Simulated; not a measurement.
Results of a calculation; reference values are marked as such.
The germanium ion Ge4+, 28 electrons, occupied as [Ar] 3d10 (the NIST ground configuration).

Level of theory: scalar-relativistic Kohn-Sham, PBE, spin-polarised, spherical densities, point nucleus (a radial shooting solver on a logarithmic mesh with Libxc functionals).

Energy parts (eV):
total: -57008.143
kinetic: 58043.525
electron-nucleus: -136011.592
Hartree: 23091.460
exchange-correlation: -2131.536

Orbitals (lengths in bohr, moments of r in powers of bohr; <r^-3> diverges for s and p1/2; r(max) is where P^2 peaks):
| orbital | occ. | eigenvalue (eV) | <r> | <r^-3> | r(max) | <r^2> |
|---|---|---|---|---|---|---|
| 1s | 2 | -11011.44 | 0.04700 | - | 0.03073 | 0.002973 |
| 2s | 2 | -1421.028 | 0.2100 | - | 0.1760 | 0.05202 |
| 2p | 6 | -1248.042 | 0.1837 | 994.8 | 0.1412 | 0.04134 |
| 3s | 2 | -217.6487 | 0.6237 | - | 0.5425 | 0.4485 |
| 3p | 6 | -164.7395 | 0.6456 | 134.7 | 0.5432 | 0.4899 |
| 3d | 10 | -78.0357 | 0.7169 | 14.48 | 0.5030 | 0.6474 |
| 4s | 0 | -52.2967 | 1.763 | - | 1.575 | 3.500 |
| 4p | 0 | -40.9332 | 1.997 | 14.82 | 1.778 | 4.509 |

The highest occupied level is 3d at -78.036 eV. Summed over all electrons, <r^2> = 10.67 bohr^2, which gives a Langevin (diamagnetic) susceptibility term of -8.45 x 10^-6 cm^3/mol.

The calculation behind this took 0.22 s of wall time on one thread (processor not recorded).
